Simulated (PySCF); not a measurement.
Geometry (Å), X unknown:
```json
{"atom": "X1", "x": "0.06", "y": "0.11", "z": "-0.43"}
{"atom": "S2", "x": "0.08", "y": "0.11", "z": "2.50"}
{"atom": "H3", "x": "-1.23", "y": "-0.22", "z": "2.60"}
{"atom": "H4", "x": "0.47", "y": "-1.18", "z": "2.61"}
{"atom": "C5", "x": "2.23", "y": "0.08", "z": "-0.64"}
{"atom": "H6", "x": "2.51", "y": "0.22", "z": "-1.69"}
{"atom": "H7", "x": "2.65", "y": "-0.88", "z": "-0.30"}
{"atom": "H8", "x": "2.69", "y": "0.89", "z": "-0.06"}
{"atom": "C9", "x": "-1.04", "y": "1.99", "z": "-0.59"}
{"atom": "H10", "x": "-1.06", "y": "2.32", "z": "-1.64"}
{"atom": "H11", "x": "-0.55", "y": "2.78", "z": "0.00"}
{"atom": "H12", "x": "-2.08", "y": "1.88", "z": "-0.26"}
{"atom": "C13", "x": "-1.04", "y": "-1.78", "z": "-0.49"}
{"atom": "H14", "x": "-2.02", "y": "-1.69", "z": "0.02"}
{"atom": "H15", "x": "-0.47", "y": "-2.59", "z": "-0.02"}
{"atom": "H16", "x": "-1.24", "y": "-2.08", "z": "-1.53"}
```

Total charge 0, multiplicity 1, PBE0-D3(BJ)/def2-SVP geometry.

GIAO shieldings of the other atoms, PBE0, x2c-TZVPall-2c with free s on X and pcSseg-1 elsewhere, two-component X2C with screened spin–orbit coupling, gas phase (PySCF).

| atoms | spin-free (ppm) | with spin–orbit (ppm) |
| --- | --- | --- |
| S2 | 678.9 | 708.0 |
| C5/C9/C13 | 192.3 | 188.1 |
| H3/H4 | 29.65 | 30.10 |
| H6/H7/H8/H10/H11/H12/H14/H15/H16 | 31.46 | 31.40 |

The difference holds spin–orbit coupling and the nuclei's own spin-dependent field terms, which count from fluorine on.

Task: What is X, and roughly what is its own shielding with spin–orbit coupling?

Result: X is indium (In); σ = 3301 ppm at X1. The compound is SMILES [CH3][In]([CH3])([CH3])<-[SH2], C3H11InS.

Time and hardware: of two timed runs behind this (inputs of 16 atoms), the shorter took 65 s of wall time and the longer 2.9 min, on one thread of Intel Xeon Platinum 8488C. The hosts were shared, so the times are rough.
